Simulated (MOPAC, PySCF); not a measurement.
C6H18W, neutral singlet in the gas phase. The multiplicity was assumed; other spin states weren't computed. In the def2 sets core potentials replace the inner electrons of W.

Z-matrix (Å, degrees):
```
W
C 1 2.1353
H 2 1.1070 1 117.81
H 2 1.1107 3 108.73 1 -127.13
H 2 1.1162 3 108.45 4 -116.94
C 1 2.1353 2 95.98 3 173.56
H 6 1.1069 1 117.79 2 76.80
H 6 1.1107 7 108.74 1 -127.14
H 6 1.1161 7 108.45 8 -116.95
C 1 2.1354 2 95.99 3 76.88
H 10 1.1070 1 117.81 2 173.58
H 10 1.1108 11 108.72 1 -127.10
H 10 1.1162 11 108.45 12 -116.93
C 1 2.2016 2 128.82 3 -109.45
H 14 1.1047 1 117.18 2 100.43
H 14 1.1106 15 108.96 1 -125.18
H 14 1.1132 15 108.56 16 -117.21
C 1 2.2017 2 76.12 3 -51.69
H 18 1.1047 1 117.17 2 -173.12
H 18 1.1107 19 108.96 15 -98.68
H 18 1.1132 19 108.55 20 -117.21
C 1 2.2018 2 134.82 3 0.51
H 22 1.1047 1 117.18 2 -88.51
H 22 1.1107 23 108.96 15 -161.05
H 22 1.1132 23 108.55 24 -117.20
```
Charge 0, multiplicity 1.

All levels are single points at this geometry (PBE-D3(BJ)/def2-SVP); Pople sets use spherical d functions. Orbital energies aren't observables, and empty levels follow the basis.

B3LYP-D3(BJ)/def2-TZVP in PySCF gives dipole (D) = 1.56.

Q: Estimate the dipole (D) from each of these levels: PBE-D3(BJ)/def2-TZVP in PySCF; TPSSh-D3(BJ)/def2-TZVP in PySCF; PBE/6-31G* (LANL2DZ on W) in PySCF; PM6 in MOPAC; PM7 in MOPAC.

A: 
```csv
level,dipole (D)
PBE-D3(BJ)/def2-TZVP in PySCF,1.64
TPSSh-D3(BJ)/def2-TZVP in PySCF,1.58
PBE/6-31G* (LANL2DZ on W) in PySCF,1.50
PM6 in MOPAC,2.44
PM7 in MOPAC,2.38
```
